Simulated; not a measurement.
One group Y is varied and pulled off as a radical: Y-Sn(N(CH3)2)3. Gas-phase values, no solvent. Each species was relaxed from one start; no search for lower structures was made at this level. In the def2 sets, heavy atoms carry core potentials. Strings in code marks are SMILES.

The LUMO from two functionals at the same geometries (PBE0-D3(BJ)/def2-SVP), both: PBE-D3(BJ)/def2-SVP and CAM-B3LYP-D3(BJ)/def2-SVP.

```
species                                                                    PBE-D3(BJ)/def2-SVP (eV)  CAM-B3LYP-D3(BJ)/def2-SVP (eV)
-------------------------------------------------------------------------  ------------------------  ------------------------------
Y = methyl                                                                                    -0.49                            1.55
Y = ethyl (`C[N]([Sn]([N](C)C)([N](C)C)[CH2]C)C`)                                             -0.49                            1.58
Y = isopropyl (`[N](C)([Sn]([CH](C)C)([N](C)C)[N](C)C)C`)                                     -0.53                            1.55
Y = n-butyl (`C[N](C)[Sn]([CH2]CCC)([N](C)C)[N](C)C`)                                         -0.48                            1.59
Y = tert-butyl (`C[N](C)[Sn]([N](C)C)([N](C)C)[C](C)(C)C`)                                    -0.61                            1.50
Y = vinyl (`[Sn]([CH]=C)([N](C)C)([N](C)C)[N](C)C`)                                           -1.42                            0.71
Y = allyl                                                                                     -1.07                            1.08
Y = benzyl (`C[N](C)[Sn]([CH2]c1ccccc1)([N](C)C)[N](C)C`)                                     -1.25                            0.75
Y = 2,2,2-trifluoroethyl (`[N](C)([Sn]([N](C)C)([N](C)C)[CH2]C(F)(F)F)C`)                     -0.79                            1.33
Y = but-3-enyl (`C=CC[CH2][Sn]([N](C)C)([N](C)C)[N](C)C`)                                     -0.89                            1.27
```

Over these rows, drawn at random from the members with no instability flagged (it was tested for open shells, ions and some series alone), PBE minus CAM-B3LYP-D3(BJ): mean -2.09 eV, from -2.16 eV to -2.00 eV.
